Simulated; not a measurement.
Computed with an electronic-structure code on PBE0-D4/def2-TZVP structures; ΔE is electronic, products minus reactants. CCSD(T)/CBS adds triple-zeta CCSD(T) − MP2 to the extrapolated MP2 energy (def2 sets, frozen cores). This one scheme is used for every species. DFT in def2-TZVPP. B3LYP here is the variant with VWN-RPA as its local correlation; programs differ in this. Each species was taken in one conformer, which may not be the lowest.

`CC[BH][AlH][CH3]` + `C[S][AlH][F]` → `CCBSC` + `[CH3][AlH][AlH][F]`  (redistribution)

`CC[BH][AlH][CH3]`:

```xyz
15

C    -1.837   -0.518    0.936
C    -0.640   -1.488    0.845
B     0.023   -1.141   -0.530
Al    1.678    0.169   -0.823
C     1.456    2.120   -0.863
H    -2.546   -0.680    0.120
H    -2.374   -0.659    1.877
H    -1.520    0.528    0.895
H    -1.025   -2.513    0.880
H    -0.001   -1.342    1.720
H    -0.549   -1.597   -1.492
H     3.151   -0.434   -1.000
H     1.168    2.483    0.132
H     2.365    2.651   -1.156
H     0.651    2.420   -1.541
```

`C[S][AlH][F]`:

Cartesian coordinates in Å:
```
C -0.207 0.928 0.991
S -0.853 -0.748 0.674
Al 0.193 -1.186 -1.163
F -0.065 -2.646 -1.878
H 0.491 1.253 0.218
H -1.044 1.624 1.026
H 0.305 0.928 1.952
H 1.181 -0.153 -1.820
```

`CCBSC`:

Z-matrix (Å, degrees):
```
C
C 1 1.524
H 1 1.093 2 111.1
H 1 1.093 2 112.0 3 -120.4
H 1 1.093 2 111.1 3 119.1
B 2 1.566 1 115.4 3 -59.8
H 2 1.099 1 110.2 3 63.5
H 2 1.100 1 110.1 3 177.4
S 6 1.769 2 124.9 1 178.9
H 6 1.199 2 122.7 1 -1.3
C 9 1.808 6 105.4 2 -0.1
H 11 1.089 9 110.8 6 60.7
H 11 1.089 9 110.8 6 -61.2
H 11 1.089 9 107.5 6 179.8
```

`[CH3][AlH][AlH][F]`:

Z-matrix (Å, degrees):
```
C
Al 1 1.958
H 1 1.095 2 110.4
H 1 1.096 2 109.5 3 116.6
H 1 1.091 2 114.4 3 -122.3
Al 2 2.599 1 123.6 3 129.2
H 2 1.598 1 117.1 3 -51.4
F 6 1.662 2 115.8 1 -86.5
H 6 1.593 2 130.4 1 93.6
```

```
             level  ΔE (kJ/mol)
         r2SCAN-D4        -34.9
          B3LYP-D4        -35.4
           ωB97M-V        -28.7
               PBE        -44.8
             B3LYP        -35.8
CCSD(T)/def2-TZVPP        -36.0
SCS-MP2/def2-QZVPP        -30.6
     MP2/CBS(def2)        -30.5
```

(1) What does CCSD(T)/CBS give? (An estimate is asked.)

Largest T1 diagnostic among the species: 0.012.

Answers

(1) Computed: -33.0 kJ/mol. The listed levels differ from it by -1.9, -2.4, 4.3, -11.8, -2.8, -3.0, 2.4, 2.5 kJ/mol.

In def2-TZVPP, CCSD(T) changes the Hartree–Fock value by −8.6 kJ/mol (the triples alone add −1.8 kJ/mol) and MP2 changes it by −6.0 kJ/mol. From PBE to PBE0 (25 % exact exchange), in def2-TZVPP and without D4, ΔE moves by +3.6 kJ/mol.

CCSD(T)/CBS has its own doubt, a few kJ/mol and more with outer-core shells, so smaller differences from it don't rank the levels.

Wall-clock times of runs on species here (8 to 15 atoms): PBE0-D4/def2-TZVPP single point (4 runs), 2.5 to 4.1 s each on 2 to 4 threads; B3LYP-D4/def2-TZVPP single point (4 runs), 3.6 to 7.5 s each on 2 to 4 threads; B97M-V/def2-TZVPP single point (2 runs), 6.5 to 14 s each on 2 threads; wB97M-V/def2-TZVPP single point (4 runs), 8.5 to 18 s each on 2 to 4 threads; PBE0-D4/def2-TZVP vibrational analysis (2 runs), 76 s to 2.3 min each on 2 threads; CCSD(T)/def2-TZVPP single point (4 runs), 1.7 s to 19 min each on 2 to 4 threads, plus one NVIDIA H100 GPU for one of the runs. The processor was Arm Neoverse V1 (where recorded). Some hosts and some GPUs were shared, so the times are rough. The program was a development build.
